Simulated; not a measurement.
Wavefunction ladder for `CO[SiH](Cl)Cl`

Cartesian coordinates in Å:
```
C 0.811 -0.447 -1.055
O -0.306 -0.720 -0.229
Si -0.880 0.215 0.954
Cl 0.542 0.525 2.389
Cl -1.429 2.047 0.231
H 1.720 -0.334 -0.457
H 0.935 -1.290 -1.734
H 0.650 0.463 -1.639
H -2.043 -0.460 1.539
```

Total charge 0; spin multiplicity 1. Geometry: relaxed with PBE0-D4/def2-TZVP. It is one conformer, not always the lowest. Frozen core, restricted reference. CBS rows extrapolate triple and quadruple zeta; past MP2 they add the triple-zeta difference.

```csv
basis,HF (Eh),MP2 corr.,CCSD corr.,(T),CCSD(T) total
def2-SVP,-1322.66595,-0.68098,-0.73202,-0.01688,-1323.41485
def2-TZVPP,-1323.23227,-0.90328,-0.95544,-0.03816,-1324.22587
def2-QZVPP,-1323.27281,-0.98331,–,–,–
CBS(def2),-1323.27839,-1.04260,-1.09476,as TZ,-1324.41131
```

Wall-clock times of runs on this molecule (9 atoms): PBE0-D4/def2-SVP single point, 1.1 s; PBE0-D4/def2-TZVP vibrational analysis, 2.3 min. They ran on 4 threads of Arm Neoverse V1. The hosts were shared with other jobs. The program was a development build.
